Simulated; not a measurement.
Te V, 48 electrons, occupied as [Kr] 4d10 5s2 (the NIST ground configuration). Method: non-relativistic Kohn-Sham, PBE, spin-polarised, spherical densities, point nucleus; relativity is left out, which matters for an element this heavy; computed with a radial shooting solver on a logarithmic mesh with Libxc functionals.

Local quantities along the radius. ELF = 1/(1 + alpha^2) is the electron localisation function; alpha = (tau - tau_W)/tau_unif compares the Pauli kinetic energy density with that of the uniform gas (summed over spins); s = |grad rho|/(2 (3 pi^2)^(1/3) rho^(4/3)) is the reduced gradient; r v_xc is r times the local exchange-correlation potential of spin up (hartree bohr); -r V(r) is the screened charge that the Kohn-Sham potential of spin up presents (atomic units).

r (bohr),ELF,alpha,s,r v_xc,-r V(r)
0.0009653,1.000,0.01956,0.3756,-0.07740,51.79
0.001106,1.000,0.01994,0.3775,-0.08343,51.75
0.001277,1.000,0.02042,0.3797,-0.09070,51.71
0.001463,1.000,0.02096,0.3821,-0.09850,51.66
0.001676,1.000,0.02160,0.3849,-0.1073,51.60
0.001936,1.000,0.02240,0.3883,-0.1178,51.54
0.002218,0.999,0.02330,0.3921,-0.1291,51.47
0.002562,0.999,0.02445,0.3967,-0.1424,51.38
0.002935,0.999,0.02576,0.4018,-0.1566,51.28
0.003362,0.999,0.02735,0.4076,-0.1723,51.17
0.003883,0.999,0.02943,0.4148,-0.1908,51.03
0.004449,0.999,0.03187,0.4228,-0.2102,50.89
0.005097,0.999,0.03492,0.4320,-0.2313,50.72
0.005886,0.998,0.03904,0.4435,-0.2556,50.52
0.006744,0.998,0.04408,0.4561,-0.2803,50.30
0.007726,0.997,0.05064,0.4708,-0.3066,50.05
0.008923,0.996,0.05998,0.4891,-0.3359,49.75
0.01022,0.995,0.07206,0.5094,-0.3645,49.43
0.01181,0.992,0.09002,0.5343,-0.3950,49.04
0.01353,0.987,0.1144,0.5616,-0.4234,48.63
0.0155,0.978,0.1501,0.5925,-0.4505,48.16
0.0179,0.959,0.2074,0.6284,-0.4766,47.61
0.0205,0.922,0.2909,0.6635,-0.4979,47.03
0.02349,0.851,0.4188,0.6952,-0.5151,46.38
0.02713,0.720,0.6239,0.7151,-0.5290,45.62
0.03108,0.556,0.8935,0.7062,-0.5384,44.82
0.03561,0.409,1.202,0.6539,-0.5458,43.94
0.04113,0.325,1.442,0.5470,-0.5563,42.91
0.04712,0.323,1.448,0.4235,-0.5819,41.85
0.05441,0.401,1.223,0.3202,-0.6389,40.66
0.06234,0.527,0.9472,0.2788,-0.7123,39.44
0.07142,0.651,0.7322,0.2895,-0.7860,38.12
0.08249,0.729,0.6090,0.3386,-0.8500,36.61
0.0945,0.741,0.5908,0.4028,-0.8900,35.09
0.1083,0.685,0.6777,0.4676,-0.9071,33.47
0.125,0.546,0.9118,0.5081,-0.9028,31.66
0.1433,0.396,1.234,0.4794,-0.8892,29.87
0.1654,0.330,1.425,0.3652,-0.8965,27.92
0.1895,0.393,1.242,0.2546,-0.9677,26.07
0.2172,0.547,0.9096,0.2245,-1.076,24.23
0.2508,0.697,0.6599,0.2805,-1.172,22.26
0.2873,0.760,0.5624,0.3853,-1.214,20.43
0.3292,0.737,0.5970,0.5225,-1.192,18.64
0.3802,0.569,0.8696,0.6741,-1.102,16.80
0.4356,0.296,1.541,0.7120,-0.9882,15.12
0.499,0.183,2.111,0.4868,-0.8946,13.49
0.5763,0.319,1.461,0.2128,-1.028,12.02
0.6603,0.607,0.8053,0.1967,-1.167,10.68
0.7625,0.760,0.5612,0.3120,-1.263,9.343
0.8736,0.774,0.5409,0.4549,-1.275,8.210
1.001,0.710,0.6391,0.6135,-1.217,7.248
1.156,0.564,0.8800,0.7933,-1.104,6.434
1.324,0.389,1.255,0.9516,-0.9820,5.847
1.517,0.267,1.655,1.063,-0.8762,5.419
1.752,0.244,1.759,1.148,-0.7956,5.106
2.007,0.319,1.460,1.308,-0.7322,4.901
2.3,0.470,1.063,1.665,-0.6455,4.727
2.656,0.638,0.7526,2.381,-0.5472,4.579
3.043,0.745,0.5846,3.602,-0.4949,4.506
3.514,0.794,0.5086,6.077,-0.4312,4.434
4.026,0.788,0.5194,10.87,-0.3220,4.322
4.613,0.718,0.6266,21.38,-0.2029,4.203
5.327,0.538,0.9265,49.25,-0.1061,4.106

On this mesh the ELF has minima near r = 0.047, 0.17, 0.50, 1.8 bohr, which separate the shells, and maxima near 0.095 (0.74), 0.29 (0.76), 0.87 (0.77), 3.5 (0.79).

Cost: the run behind this needed 0.16 s (wall time) on one thread of Arm Neoverse V2. The host was shared with other jobs.
